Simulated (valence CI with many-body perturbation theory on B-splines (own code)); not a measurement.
Values are calculated unless marked as measured or tabulated.
Sensitivity of CI+MBPT for Hs LXVIII

Method: relativistic CI+MBPT: five valence electrons over a frozen Dirac-Fock core [Kr], a basis of 6 s, 6 p, 5 d, 5 f, 1 g functions for each j, with the one-electron correlation potential Σ1 (screened to all orders), the two-electron term Σ2, the three-electron term Σ3, Breit, model QED; selected single and double excitations, second order for the rest, scaled by the run's own slope (own B-spline code, finite nucleus).

The last digits are not significant, and no measured levels were compared; by estimate large intervals hold to a few tenths of a per cent, small ones and those within an open d or f shell to about a per cent. The list stops below the first excitations out of the core. Only levels of the ground parity were solved; by the run's estimate the other parity begins above the list, which can be wrong where configurations are misplaced.

The reference run has the lowest level (4d3/2^4 4d5/2) J=5/2 and an ionisation energy of 4794.81 eV. Its largest variational space holds 9989 state functions.

Levels are named by their leading jj configuration (3d3/2^4 stands for four electrons in 3d with j = 3/2), which in mixed levels can hold well under half, so a name can repeat and another be missing. Letters in brackets count levels of one name in rising energy.

Changed runs:
A. hole-hole ladder in Σ2 on → off
B. Breit term on → off; QED terms on → off
C. hole-hole ladder in Σ2 on → off; scale of Σ1 1 → 0.8
D. box radius (bohr) 2.196 → 0.34 (bad on purpose)

Excitation energies of the reference run in cm⁻¹, and shifts in cm⁻¹:

```json
{"Level": "(4d3/2^3 4d5/2^2) J=5/2 [a]", "Reference": "979962", "A": "-2690", "B": "+12961", "C": "-3142"}
{"Level": "(4d3/2^3 4d5/2^2) J=7/2 [a]", "Reference": "1039100", "A": "-2601", "B": "+15109", "C": "-3053"}
{"Level": "(4d3/2^3 4d5/2^2) J=3/2 [a]", "Reference": "1049890", "A": "-96", "B": "+12379", "C": "-548"}
{"Level": "(4d3/2^3 4d5/2^2) J=11/2", "Reference": "1050390", "A": "-4957", "B": "+19734", "C": "-5410"}
{"Level": "(4d3/2^3 4d5/2^2) J=9/2", "Reference": "1079350", "A": "-3261", "B": "+17080", "C": "-3714"}
{"Level": "(4d3/2^3 4d5/2^2) J=5/2 [b]", "Reference": "1101430", "A": "-422", "B": "+14953", "C": "-875"}
{"Level": "(4d3/2^3 4d5/2^2) J=7/2 [b]", "Reference": "1121620", "A": "-1262", "B": "+15380", "C": "-1716"}
{"Level": "(4d3/2^3 4d5/2^2) J=1/2", "Reference": "1129760", "A": "+910", "B": "+12977", "C": "+454"}
{"Level": "(4d3/2^3 4d5/2^2) J=3/2 [b]", "Reference": "1226810", "A": "+5890", "B": "+11889", "C": "+5434"}
{"Level": "Ionisation energy (eV)", "Reference": "4794.81", "A": "-0.35", "B": "+3.20", "C": "-0.94"}
```

Run D: It gave no result. The program said: "need at least one array to concatenate".

Run times: 5 timed runs behind this (1 unconverged or failed) lasted 20 to 51 s of wall time each (median 49 s), on one thread of Arm Neoverse V1. The hosts were shared with other jobs, which can slow a run.
